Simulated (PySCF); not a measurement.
The same groups moved round the core (quinoline boryl+boryl). All species are isolated molecules in the gas phase. One relaxed conformer stands for each flexible species; it need not be the lowest. Strings in code marks are SMILES.

The four lowest singlet excitations (Tamm–Dancoff). All values below come from PBE-D3(BJ)/def2-TZVP // PBE-D3(BJ)/def2-SVP in PySCF. Excitations are Tamm–Dancoff values on a coarser integration grid. The basis has no diffuse functions, so Rydberg states are missing or too high.

```tsv
state	energy (eV)	wavelength (nm)	oscillator strength
S1	2.53	489	0.001
S2	2.90	427	0.043
S3	3.39	366	0.000
S4	3.42	362	0.040
```

Which member gives these states?
A) `Bc1cc(B)c2ccccc2n1`
B) `Bc1ccc2nccc(B)c2c1`
C) `Bc1cc(B)c2ncccc2c1`
D) `Bc1ccc2cccc(B)c2n1`

B, `Bc1ccc2nccc(B)c2c1`
